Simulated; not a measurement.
Starting geometry of a relaxation: [AlH2]+ (intended: SMILES [AlH2+]), every atom displaced at random, sigma 0.40 A.

```xyz
3

Al    -0.1755     0.3250     0.2784
H      0.1841    -1.9903    -0.0068
H     -0.0086     1.6653    -0.2716
```
Charge +1, spin multiplicity 1.

### Question
Where does a relaxation with B3LYP (VWN5)/cc-pVTZ, restricted take it?

### Answer
After 6 energy evaluations the energy has fallen by 212.7 kJ/mol and the intended bonds are there. Against the start: Newly counted as bonds: Al1–H2 (2.36 → 1.55 Å). The end point (D∞h): minimum.

Final geometry:
```xyz
3

Al     0.0001     0.0000    -0.0001
H      0.0726    -1.5434     0.1286
H     -0.0726     1.5435    -0.1285
```

Bonds are judged by distance (1.2 times the sum of covalent radii, 1.32 for bridging hydrogen, 1.5 where pieces are held stiffly; atoms across a flat four-ring of two O, N, S or halogen bridges, and doubly bridged s-block atoms, are not joined).
